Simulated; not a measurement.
The numbers below are computed, except where a source is named.
Pu LXXXIV, configuration [Ne] 3s1 (the NIST ground configuration). Code: a radial shooting solver on a logarithmic mesh with Libxc functionals. Model: non-relativistic Kohn-Sham, TPSS, spin-polarised, spherical densities, point nucleus; open shells are filled with parallel spins first (spin-orbit coupling, left out, can overturn this in heavy ions); meta-GGA in the generalised Kohn-Sham scheme; relativity is left out, which matters for an element this heavy.

Normalised radial functions P(r) = r R(r), r in bohr:

```
   r/bohr * 2p down, o 3s down (the largest magnitude, 4.17, reaches the edge; | marks zero, & curves that meet)
0.0008225                             * o
  0.00092                             * o
 0.001021                             * o
 0.001142                             * o
 0.001267                             * o
 0.001417                             *  o
 0.001572                             *  o
 0.001759                             *  o
 0.001952                             *  o
 0.002183                             *   o
 0.002422                             |*  o
 0.002709                             |*  o
 0.003006                             |*   o
 0.003362                             |*   o
 0.003731                             |*   o
 0.004173                             | *   o
  0.00463                             | *   o
 0.005179                             | *   o
 0.005793                             |  *   o
 0.006428                             |  *   o
  0.00719                             |   *  o
 0.007978                             |    * o
 0.008923                             |     *o
 0.009901                             |     *o
  0.01107                             |     o *
  0.01229                             |     o  *
  0.01374                             |    o    *
  0.01525                             |   o       *
  0.01706                             |  o          *
  0.01893                             |o              *
  0.02117                            o|                 *
  0.02349                           o |                   *
  0.02628                         o   |                     *
  0.02916                       o     |                      *
  0.03261                     o       |                        *
  0.03618                   o         |                         *
  0.04047                  o          |                          *
  0.04491                 o           |                          *
  0.05023                  o          |                          *
  0.05618                   o         |                        *
  0.06234                     o       |                       *
  0.06973                        o    |                    *
  0.07737                            o|                  *
  0.08654                             |   o           *
  0.09603                             |        o   *
   0.1074                             |         *  o
   0.1192                             |      *        o
   0.1333                             |    *             o
   0.1479                             |  *               o
   0.1654                             | *               o
   0.1836                             |*              o
   0.2053                             *            o
   0.2278                             *         o
   0.2548                             *      o
   0.2828                             *   o
   0.3163                             * o
   0.3509                             *o
   0.3925                             *o
   0.4356                             &
   0.4872                             &
```

2p down: eigenvalue -25579 eV, 0 radial nodes, <r> = 0.0558 bohr, 90 % of the charge inside 0.0896 bohr. 3s down (empty): eigenvalue -11128.0 eV, 2 radial nodes at r = 0.0205, 0.0787 bohr, <r> = 0.153 bohr, 90 % of the charge inside 0.221 bohr.

Run time: the run behind this took 0.06 s on one thread (processor not recorded).
